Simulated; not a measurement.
Consider the ligand exchange at the Al–C bond: `[AlH2][CH2]CI` + `[SiH3][AlH][SH]` → `[AlH2][S][AlH][SiH3]` + `CCI`.

Computed with an electronic-structure code on PBE0-D4/def2-TZVP structures; ΔE is electronic, products minus reactants. CBS: MP2 limit from def2 TZ/QZ plus the TZ coupled-cluster correction, frozen cores. Functionals use def2-TZVPP. def2 core potentials past Kr. For I outer-core shells are correlated without core-valence functions, which leaves a few kJ/mol of doubt a bond. Each species was taken in one conformer, which may not be the lowest. Close contacts that the SMILES don't draw, and that count in the energies: H···Al 2.01 Å in `[AlH2][S][AlH][SiH3]`.

`[AlH2][CH2]CI`:

Cartesian coordinates in Å:
```
Al 0.299 -1.733 -0.331
C -0.533 0.053 -0.280
C 0.265 1.087 0.458
I -0.675 3.048 0.503
H 1.700 -1.985 0.375
H -0.455 -2.906 -1.089
H -0.714 0.361 -1.317
H -1.531 -0.063 0.161
H 0.408 0.853 1.511
H 1.236 1.285 0.010
```

`[SiH3][AlH][SH]`:

```xyz
8

Si   -0.470    1.481   -0.128
Al    0.350   -0.816   -0.325
S     0.351   -2.017    1.500
H    -0.830    1.824    1.276
H    -1.680    1.684   -0.975
H     0.561    2.455   -0.590
H     0.871   -1.498   -1.657
H     0.847   -3.113    0.900
```

`[AlH2][S][AlH][SiH3]`:

```xyz
10

Al   -1.176    0.263   -1.244
S    -2.061    1.055    0.652
Al   -0.131    0.915    1.591
Si    1.168   -0.720    0.290
H    -0.033    1.163   -1.886
H    -2.029   -0.778   -2.073
H     0.302    1.610    2.940
H     2.379   -0.333   -0.477
H     0.159   -1.162   -0.780
H     1.423   -2.013    0.986
```

`CCI`:

Cartesian coordinates in Å:
```
C 0.737 -0.366 -0.048
C -0.608 0.297 -0.194
I -1.484 0.774 1.710
H 1.141 -0.589 -1.041
H 0.663 -1.303 0.506
H 1.447 0.280 0.470
H -1.341 -0.341 -0.683
H -0.554 1.248 -0.719
```

| level | ΔE (kJ/mol) | difference from CCSD(T)/CBS |
| --- | --- | --- |
| PBE-D4 | -140.8 | -0.2 |
| PBE0-D4 | -145.1 | -4.5 |
| ωB97X-V | -137.4 | 3.2 |
| ωB97M-V | -140.1 | 0.5 |
| B2PLYP | -130.1 | 10.5 |
| r2SCAN | -144.0 | -3.4 |
| HF/def2-TZVPP | -122.3 | 18.3 |
| CCSD(T)/def2-TZVPP | -137.3 | 3.3 |
| HF/def2-QZVPP | -122.0 | 18.6 |
| HF/CBS(def2) | -121.9 | 18.7 |
| CCSD(T)/CBS | -140.6 | 0 |

Largest T1 diagnostic among the species: 0.013.

In def2-TZVPP, CCSD(T) changes the Hartree–Fock value by −15.0 kJ/mol (the triples alone add −3.6 kJ/mol) and MP2 changes it by −19.4 kJ/mol. The D4 term adds −8.5 kJ/mol with B3LYP and −4.2 kJ/mol with PBE0; it sums over pairs of atoms, weighted by their polarisabilities, and B3LYP, whose exchange is more repulsive, gets the larger term.

B3LYP here is the variant with VWN-RPA as its local correlation; programs differ in this.

CCSD(T)/CBS has its own doubt, a few kJ/mol and more with outer-core shells, so smaller differences from it don't rank the levels.

Wall times of runs on species here (8 to 10 atoms): PBE-D4/def2-TZVPP single point (4 runs), 1.4 to 6 s each; wB97X-V/def2-TZVPP single point (4 runs), 4.1 to 20 s each; B97M-V/def2-TZVPP single point (3 runs), 5 to 20 s each; MP2/def2-QZVPP single point (4 runs), 8 to 48 s each; PBE0-D4/def2-TZVP relaxation (4 runs), 8.5 s to 2.3 min each; CCSD(T)/def2-TZVPP single point (4 runs), 26 s to 10 min each. They ran on 2 to 4 threads of Arm Neoverse V1 or Arm Neoverse V2. The hosts were shared, and the program was a development build.
